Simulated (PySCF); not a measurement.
H$_{6}$GeSi, triplet, at the geometry of the source list (a higher spin typed on purpose: for a closed-shell molecule this is an excited state); PySCF with B3LYP/6-31G*, IEF-PCM(water).

Starting point, a job that works:

PySCF was given this input:
```python
from pyscf import gto, scf, dft, solvent

mol = gto.M(
    atom='''
Si   -1.209200    0.123700    0.017900
Ge    1.109300   -0.111600   -0.015500
H    -1.791100   -0.706700    1.072800
H    -1.579800    1.517800    0.265200
H    -1.781000   -0.289200   -1.264500
H     1.612900   -1.428100   -0.529700
H     1.848200    0.882800   -0.862400
H     1.790700    0.011300    1.316200
''',
    basis='6-31g*',
    charge=0,
    spin=2,
    verbose=4,
)

mf = dft.UKS(mol)
mf.xc = 'b3lyp'
mf = mf.PCM()
mf.with_solvent.method = 'IEF-PCM'
mf.with_solvent.eps = 78.3553
mf.kernel()
```

It converges to -2369.58596 Eh.

Edit:
```diff
 mf = mf.PCM()
-mf.with_solvent.method = 'IEF-PCM'
+mf.with_solvent.method = 'IEFPCM-SMD'
 mf.with_solvent.eps = 78.3553
```

Question: What does the program do after this edit?

Answer: The model's name is misspelt. The program stops before any SCF cycle: `RuntimeError: Unknown implicit solvent model: IEFPCM-SMD`.

Edit:
```diff
 mf.xc = 'b3lyp'
-mf = mf.PCM()
-mf.with_solvent.method = 'IEF-PCM'
-mf.with_solvent.eps = 78.3553
+mf.PCM()
 mf.kernel()
```

Question: What happens when this is run?

Answer: mf.PCM() returns a new object, which wasn't kept. The run ends without an error, but with the wrong result: -2369.58236 Eh against -2369.58596 Eh for the correct input (2.26 kcal/mol).

Edit:
```diff
 mf.with_solvent.method = 'IEF-PCM'
-mf.with_solvent.eps = 78.3553
+mf.with_solvent.eps = 'water'
 mf.kernel()
```

Question: What happens when this is run?

Answer: Eps was given the solvent's name. The program stops before any SCF cycle: `TypeError: unsupported operand type(s) for -: 'str' and 'float'`.
